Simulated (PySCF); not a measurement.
C₂H₄Cl₂NSi₂ (doublet state).
Z-matrix (Å and degrees, GFN2-xTB geometry), rows numbered from 1:
```
N 
Si  1  1.7218
C   2  1.9046  1  120.93
C   3  1.3207  2  107.11  1  -111.60
Cl  4  1.7171  3  129.16  2  -179.51
Si  4  1.9494  3  103.37  2     0.40
Cl  6  2.0215  2  121.15  1    12.89
H   1  1.0073  2  119.71  3   -90.03
H   1  1.0077  2  119.44  3    50.74
H   2  1.4582  1  104.63  3   132.31
H   6  1.4587  2  126.91  1  -140.23
```

The hyperfine couplings belong to this conformer and change with its torsions.

The species is `ClC1=[C][Si@H]([Si@H]1Cl)N` [radical].

Computed, not measured: UKS B3LYP, pcH-1 on C Cl H N Si, non-relativistic, mean-field spin-orbit, GIAO in PySCF. The structure is a single GFN2-xTB conformer in the gas phase; no vibrational or solvent corrections. Couplings are sensitive to structure, and on GFN2-xTB geometries they can be far from those on DFT ones. The SCF solution wasn't tested for stability.

The isotropic 29Si couplings are -265.9, -43.0 MHz. Assign them to Si2; Si6.

```json
{"site": "Si2", "a_iso (MHz)": "-43.0", "ρ(0) (bohr⁻³)": "+0.0484", "position": "1 bond from C3", "distance from C3 (Å)": "1.90", "spin population": "+0.02", "largest |T| (MHz)": "19.9"}
{"site": "Si6", "a_iso (MHz)": "-265.9", "ρ(0) (bohr⁻³)": "+0.2993", "position": "2 bonds from C3", "distance from C3 (Å)": "2.60", "spin population": "+0.10", "largest |T| (MHz)": "12.5"}
```

The isotropic 13C couplings are +253.1, -32.3 MHz. Assign them to C3; C4.

```tsv
site	a_iso (MHz)	ρ(0) (bohr⁻³)	position	distance from C3 (Å)	spin population	largest |T| (MHz)
C3	+253.1	+0.2253	largest spin population	0.00	+0.85	128.5
C4	-32.3	-0.0287	1 bond from C3	1.32	-0.08	22.9
```

Match the computed a_iso(35Cl) values +20.6, +6.7 MHz with the sites Cl5; Cl7.

| site | a_iso (MHz) | ρ(0) (bohr⁻³) | position | distance from C3 (Å) | bound to | spin population there | largest \|T\| (MHz) |
| --- | --- | --- | --- | --- | --- | --- | --- |
| Cl5 | +20.6 | +0.0464 | 2 bonds from C3 | 2.75 | C4 | -0.08 | 19.6 |
| Cl7 | +6.7 | +0.0152 | 3 bonds from C3 | 4.03 | Si6 | +0.10 | 9.9 |

ρ(0) is the spin density at the nucleus and T the dipolar tensor; a_iso includes a spin–orbit part; entries for several nuclei are means. The Mulliken spin populations are largest on C3 (+0.85), Si6 (+0.10) and C4 (-0.08). No atom but C3 exceeds +0.15. The positive populations add up to 1.08 and the negative ones to -0.08, together 2S = 1.

Nuclei that the bonding pattern makes equivalent are averaged, as if the motion that swaps them (rotation, inversion, ring flip) were fast.

Hardware: one thread, Arm Neoverse N1 (aarch64), shared host with 64 logical CPUs at a one-minute load of 12. Cost: 2.2 min of wall time (with the writing of density and orbital grids), 0.97 GiB resident at most.
